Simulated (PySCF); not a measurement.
NICS in rings of unrelated molecules.

Definitions: NICS(0) = −σiso at the ring centroid; NICS(1) = −σiso and NICS(1)zz = −σzz at ±1 Å along the ring normal z. Level: GIAO PBE0/pcSseg-1 (PySCF, non-relativistic, gas phase) on the GFN2-xTB geometries, one conformer each. Atom numbers follow the mapped SMILES.

Question: Order these rings by mean NICS(1)zz, lowest (most negative) first (ppm).
A. ring C4–C5–C6 in `[CH3:1][C:2](=[S:3])[c:4]1[cH:5][cH+:6]1` (charge +1)
B. ring N2–N3–C4–C6–N9 in `[CH3:1][n:2]1[n:3][c:4]([SiH3:5])[c:6]([C:7]#[N:8])[n:9]1`
C. ring C5–C6–C7–C8–S9 in `[SiH3:1][O:2][SiH2:3][SiH2:4][c:5]1[cH:6][cH:7][cH:8][s:9]1`
D. ring Si3–Si5–Si6–Si7 in `[CH2:1]=[CH:2][Si:3]1([OH:4])[SiH2:5][SiH2:6][SiH2:7]1`
E. ring Si3–C4–Si5–C6 in `[NH2:1][CH2:2][SiH:3]1[CH2:4][SiH2:5][CH2:6]1`
F. ring C2–C3–C4–Si5 in `[CH3:1][C:2]1=[CH:3][CH2:4][SiH2:5]1`
G. ring Si2–C3–N4–Si5–C6 in `[CH3:1][Si@H:2]1[CH2:3][NH:4][SiH2:5][CH2:6]1`

Answer: B (-32.5), C (-28.8), A (-19.3), G (-2.0), F (3.0), E (4.3), D (5.3).

```
                        SMILES                                                          ring  NICS(0)  NICS(1)  NICS(1)zz  HOMA  rms pucker (Å)  ring atoms with four or more neighbours
         Cn1nc([SiH3])c(C#N)n1           5-membered ring with 3 N; formal bonds all aromatic    -13.5    -13.5      -32.5  0.95            0.00                                        0
    [SiH3]O[SiH2][SiH2]c1cccs1             5-membered ring with S; formal bonds all aromatic    -12.1    -11.3      -28.8  0.80            0.00                                        0
               CC(=S)c1c[cH+]1  3-membered carbocycle; bonds drawn aromatic by RDKit's count    -27.0     -8.7      -19.3  0.28            0.00                                        0
            C[Si@H]1CN[SiH2]C1      5-membered ring with N and 2 Si; formal bonds all single     -5.3     -2.9       -2.0     –            0.10                                        4
                 CC1=CC[SiH2]1      4-membered ring with Si; formal bonds 1 double, 3 single      0.7     -2.2        3.0     –            0.00                                        2
             NC[SiH]1C[SiH2]C1            4-membered ring with 2 Si; formal bonds all single      0.6     -0.9        4.3     –            0.04                                        4
C=C[Si]1(O)[SiH2][SiH2][SiH2]1            4-membered ring with 4 Si; formal bonds all single      3.6     -0.1        5.3     –            0.01                                        4
```

NICS(0) gives another order. The isotropic NICS(1) gives the same order. HOMA uses Krygowski's 1993 parameters; it is left out where a ring has a four-coordinate atom, a triple bond, no multiple bond or a kind of bond without parameters. NICS(1) and NICS(1)zz are means over the two faces.

Cost: 7 timed runs behind this (PBE0/pcSseg-1 NMR shielding; inputs of 11 to 19 atoms) took 21 to 67 s of wall time each (median 40 s), on one thread of various AMD EPYC, Arm Neoverse and Intel Xeon processors (where recorded). Some hosts were shared with other jobs, which can slow a run.
